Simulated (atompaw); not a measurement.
Logarithmic derivatives: Pu, PAW (atompaw)

plutonium, PAW, made with atompaw 4.2.0.5 (PBE, scalar-relativistic). Core [Xe] 4f14 5d10, reference 5f6 6s2 6p6 6d0 7s0 7p0 (charge +2). Waves: 6s (bound); 7s (bound, empty); 6p (bound); 7p (bound, empty); 6d (bound, empty); 6d channel at -0.6 Ry; 5f (bound); 5f channel at 2.1 Ry. Local part: troulliermartins scheme with l = 4 at 1 Ry, radius 2.70 bohr. Core correction: smooth core density matched at 1.90 bohr. Augmentation charge: sinc compensation charge, radius 2.90 bohr; PAW radius 3.00 bohr; waves and projectors: bloechl.

The phase is arctan(r·u′/u) with u = r·R(r), unwrapped; energies in Ry, scanned from -7 to 5 Ry. A pole is an energy at which the radial function vanishes at the test radius. The pseudo phase is shifted by a multiple of π to meet the all-electron one at the reference energy, and phase errors are pseudo minus all-electron; the curves can meet again beyond the range given. Levels narrower than the energy grid can be missing from the lists of poles.

```csv
channel,radius (bohr),reference energy (Ry),"poles, all-electron","poles, pseudo",unbroken range about the reference energy with phases within 0.05 rad,phase error 1 Ry above the reference energy (rad)
s,3.01,-1.07,"-4.54, 1.41","-4.54, 0.83, 2.94",below 0.7,-0.020
p,3.01,-0.71,"-2.42, 3.23","-2.42, 2.54",below 2.4,-0.032
d,3.01,-0.97,-0.04,"-0.26, -0.01",below -0.3,-3.135
f,3.01,-1.12,"-1.02, 2.99","-1.02, 3.02",below 4.8,+0.010
```

Note: ghost state, extra bound levels that the all-electron valence spectrum of the same l lacks: d at -3.7 eV. A true bound ghost makes a file unfit for plane-wave use.

Phases in the d channel:

```csv
E (Ry),all-electron,pseudo
-7.00,1.433,1.432
-6.76,1.430,1.429
-6.52,1.427,1.426
-6.28,1.424,1.422
-6.04,1.420,1.418
-5.80,1.416,1.414
-5.56,1.412,1.410
-5.32,1.407,1.405
-5.08,1.402,1.400
-4.84,1.397,1.395
-4.60,1.390,1.388
-4.36,1.383,1.381
-4.12,1.376,1.373
-3.88,1.367,1.364
-3.64,1.356,1.354
-3.40,1.344,1.341
-3.16,1.329,1.327
-2.92,1.312,1.309
-2.68,1.289,1.286
-2.44,1.259,1.257
-2.20,1.218,1.216
-1.96,1.157,1.155
-1.72,1.054,1.052
-1.48,0.849,0.847
-1.24,0.327,0.326
-1.00,-0.645,-0.645
-0.76,-1.179,-1.179
-0.52,-1.391,-1.392
-0.28,-1.500,-1.566
-0.04,-1.570,-4.705
0.20,-1.621,-4.754
0.44,-1.663,-4.793
0.68,-1.703,-4.827
0.92,-1.744,-4.859
1.16,-1.790,-4.892
1.40,-1.847,-4.927
1.64,-1.924,-4.966
1.88,-2.041,-5.013
2.12,-2.244,-5.071
2.36,-2.640,-5.149
2.60,-3.317,-5.257
2.84,-3.896,-5.419
3.08,-4.197,-5.673
3.32,-4.355,-6.059
3.56,-4.449,-6.525
3.80,-4.511,-6.914
4.04,-4.556,-7.169
4.28,-4.590,-7.331
4.52,-4.617,-7.439
4.76,-4.639,-7.513
5.00,-4.658,-7.568
```

The phases are scanned on a grid, which can step over a narrow ghost, so a range of agreement may be shorter than given.

Timing: the atompaw run behind this took 30 s (wall time) on one thread (processor not recorded). Launch command: `atompaw < Pu.input > Pu.log`.
